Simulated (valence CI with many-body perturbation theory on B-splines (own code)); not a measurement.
Level structure of Bh¹⁰²⁺

Calculated by relativistic CI+MBPT: three valence electrons over a frozen Dirac-Fock core [He], a basis of 11 s, 11 p, 10 d, 8 f, 5 g, 2 h functions for each j, with the one-electron correlation potential Σ1 (screened to all orders), the two-electron term Σ2, the three-electron term Σ3, Breit, model QED; selected single and double excitations, second order for the rest, scaled by the run's own slope (own B-spline code, finite nucleus).

The last digits are not significant, and no measured levels were compared; by estimate large intervals hold to a few tenths of a per cent, small ones and those within an open d or f shell to about a per cent.

Levels 46 to 90 of 195, with energies above the lowest level, (2s^2 2p1/2) J=1/2. "Leading %" is the weight of the configuration and term that name the level; weights of strongly mixed levels are sums over their largest components and can fall short. In the jj column 3d3/2^4 stands for four electrons in 3d with j = 3/2. Lifetimes count E1, E2, E3, M1 and M2 decay at the calculated energies, and are blank where another channel may lead or the interval is too uncertain; long ones can be off by a factor of two.

```csv
No.,Configuration,Term,J,E (eV),Leading %,Leading jj,Second component,Lifetime
46,2s2p3s,⁴P°,5/2,36346,100,2s 2p3/2 3s (100 %),,736 as
47,2s2p3s,²P°,3/2,36398,73,2s 2p3/2 3s (100 %),27 % 2s2p3s ⁴P°,407 as
48,2s2p3p,²D,5/2,36511,44,2s 2p3/2 3p1/2 (99 %),38 % 2s2p3p ⁴D,339 as
49,2s2p3s,²P°,1/2,36516,84,2s 2p3/2 3s (94 %),10 % 2s2p3s ⁴P°,334 as
50,2s2p3p,⁴P,3/2,36518,45,2s 2p3/2 3p1/2 (100 %),28 % 2s2p3p ⁴S,842 as
51,2s2p3s,²P°,3/2,36536,83,2s 2p3/2 3s (100 %),17 % 2s2p3s ⁴P°,535 as
52,2s2p4s,⁴P°,1/2,36537,77,2s 2p1/2 4s (95 %),16 % 2s2p4s ²P°,666 as
53,2s2p4s,⁴P°,3/2,36573,56,2s 2p1/2 4s (100 %),44 % 2s2p4s ²P°,714 as
54,2s2p4p,⁴D,1/2,36585,68,2s 2p1/2 4p1/2 (100 %),21 % 2s2p4p ²P,745 as
55,2s2p4s,²P°,1/2,36590,91,2s 2p1/2 4s (100 %),9 % 2s2p4s ⁴P°,808 as
56,2s2p4p,⁴D,3/2,36621,38,2s 2p1/2 4p1/2 (100 %),36 % 2s2p4p ²D,517 as
57,2s2p4p,⁴P,1/2,36648,42,2s 2p1/2 4p1/2 (100 %),31 % 2s2p4p ²S,769 as
58,2s2p3p,²P,1/2,36668,45,2s 2p3/2 3p1/2 (98 %),22 % 2s2p3p ²S,281 as
59,2s2p3p,²D,3/2,36668,60,2s 2p3/2 3p1/2 (99 %),19 % 2s2p3p ²P,393 as
60,2p²3s,⁴P,3/2,36856,88,2p1/2 2p3/2 3s (100 %),8 % 2p²3s ²P,639 as
61,2p²3s,²D,5/2,36867,66,2p1/2 2p3/2 3s (99 %),34 % 2p²3s ⁴P,589 as
62,2p²3s,²P,1/2,36874,65,2p1/2 2p3/2 3s (98 %),33 % 2p²3s ⁴P,354 as
63,2p²3s,²D,3/2,36882,63,2p1/2 2p3/2 3s (99 %),36 % 2p²3s ²P,367 as
64,2p²3p,⁴P°,1/2,36955,50,2p1/2 2p3/2 3p1/2 (100 %),28 % 2p²3p ⁴D°,199 as
65,2p²3p,⁴D°,3/2,36957,52,2p1/2 2p3/2 3p1/2 (100 %),24 % 2p²3p ²D°,198 as
66,2p²3p,²F°,5/2,36963,51,2p1/2 2p3/2 3p1/2 (100 %),30 % 2p²3p ²D°,197 as
67,2p²3p,²P°,3/2,37077,44,2p1/2 2p3/2 3p1/2 (99 %),22 % 2p²3p ²D°,199 as
68,2p²4s,⁴P,1/2,37102,44,2p1/2^2 4s (98 %),32 % 2p²4s ²S,826 as
69,2p²4p,²P°,1/2,37146,48,2p1/2^2 4p1/2 (98 %),37 % 2p²4p ⁴D°,396 as
70,2s²4p,²P°,3/2,37365,98,2s^2 4p3/2 (98 %),,4.24 fs
71,2s²4d,²D,3/2,37398,98,2s^2 4d3/2 (98 %),,252 as
72,2s²4d,²D,5/2,37641,98,2s^2 4d5/2 (98 %),,313 as
73,2s²4f,²F°,5/2,37655,98,2s^2 4f5/2 (98 %),,583 as
74,2s2p4p,⁴P,3/2,37679,31,2s 2p1/2 4p3/2 (100 %),26 % 2s2p4p ⁴D,1.93 fs
75,2s2p4d,⁴F°,3/2,37707,56,2s 2p1/2 4d3/2 (100 %),16 % 2s2p4d ²D°,500 as
76,2s2p4p,²D,5/2,37719,44,2s 2p1/2 4p3/2 (99 %),39 % 2s2p4p ⁴D,4.06 fs
77,2s2p4p,²D,3/2,37720,40,2s 2p1/2 4p3/2 (100 %),27 % 2s2p4p ²P,1.13 fs
78,2s2p4p,²P,1/2,37722,45,2s 2p1/2 4p3/2 (100 %),22 % 2s2p4p ²S,823 as
79,2s2p4d,²F°,5/2,37744,39,2s 2p1/2 4d3/2 (100 %),35 % 2s2p4d ⁴F°,969 as
80,2s2p4d,²D°,3/2,37752,28,2s 2p1/2 4d3/2 (100 %),22 % 2s2p4d ²P°,249 as
81,2s2p4d,⁴D°,1/2,37755,51,2s 2p1/2 4d3/2 (100 %),44 % 2s2p4d ²P°,204 as
82,2s²4f,²F°,7/2,37767,98,2s^2 4f7/2 (98 %),,623 as
83,2s2p4d,⁴D°,5/2,37952,28,2s 2p1/2 4d5/2 (100 %),25 % 2s2p4d ⁴P°,317 as
84,2s2p4f,⁴G,5/2,37963,42,2s 2p1/2 4f5/2 (100 %),19 % 2s2p4f ⁴F,587 as
85,2s2p4d,²F°,7/2,37990,44,2s 2p1/2 4d5/2 (100 %),34 % 2s2p4d ⁴F°,323 as
86,2s2p4d,²F°,5/2,37995,36,2s 2p1/2 4d5/2 (100 %),30 % 2s2p4d ²D°,315 as
87,2s2p4d,²P°,3/2,37998,40,2s 2p1/2 4d5/2 (100 %),29 % 2s2p4d ²D°,312 as
88,2s2p4f,²G,7/2,38002,42,2s 2p1/2 4f5/2 (100 %),31 % 2s2p4f ⁴G,599 as
89,2s2p4f,⁴G,5/2,38004,32,2s 2p1/2 4f5/2 (100 %),31 % 2s2p4f ²F,582 as
90,2s2p4f,⁴F,3/2,38006,45,2s 2p1/2 4f5/2 (100 %),44 % 2s2p4f ²D,572 as
```

Timing: the calculation behind this took 99 s of wall time on one thread of Arm Neoverse V1. The host was shared, so the time is rough.
